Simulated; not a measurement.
All-electron atom: Co in [Ar] 3d7 4s1 4f1 (not the ground configuration).

Method: Dirac Kohn-Sham, PBE, spin-unpolarised, spherical densities, point nucleus; open shells are shared between the two j in proportion to 2j + 1; computed with a radial shooting solver on a logarithmic mesh with Libxc functionals.

Energy parts (hartree):
part                       energy
total                 -1392.88056
kinetic                1413.81463
electron-nucleus      -3333.29158
Hartree                 585.78702
exchange-correlation    -59.19063

Orbitals (lengths in bohr, moments of r in powers of bohr; <r^-3> diverges for s and p1/2):
| orbital | occ. | eigenvalue (hartree) | <r^4> | <r^-3> | <1/r> | <r^2> |
|---|---|---|---|---|---|---|
| 1s1/2 | 2 | -279.2404 | 0.00004638 | - | 27.03 | 0.004247 |
| 2s1/2 | 2 | -33.28353 | 0.01034 | - | 5.839 | 0.07698 |
| 2p1/2 | 2 | -28.90671 | 0.007599 | - | 5.787 | 0.06107 |
| 2p3/2 | 4 | -28.36192 | 0.007962 | 535.1 | 5.676 | 0.06267 |
| 3s1/2 | 2 | -4.02328 | 0.7800 | - | 1.836 | 0.6920 |
| 3p1/2 | 2 | -2.71854 | 1.060 | - | 1.706 | 0.7746 |
| 3p3/2 | 4 | -2.65055 | 1.113 | 67.24 | 1.680 | 0.7933 |
| 3d3/2 | 2.8 | -0.56428 | 5.773 | 6.032 | 1.300 | 1.446 |
| 3d5/2 | 4.2 | -0.55713 | 5.930 | 5.907 | 1.293 | 1.464 |
| 4s1/2 | 1 | -0.40581 | 102.3 | - | 0.4952 | 7.915 |
| 4f5/2 | 0.428571 | -0.01596 | 144100 | 0.0003745 | 0.06344 | 326.6 |
| 4f7/2 | 0.571429 | -0.01596 | 144100 | 0.0003745 | 0.06344 | 326.6 |

The highest occupied level is 4f7/2 at -0.434 eV. Summed over all electrons, <r^2> = 351.4 bohr^2, which gives a Langevin (diamagnetic) susceptibility term of -278 x 10^-6 cm^3/mol.

The run behind this needed 0.19 s of wall time on one thread (processor not recorded).
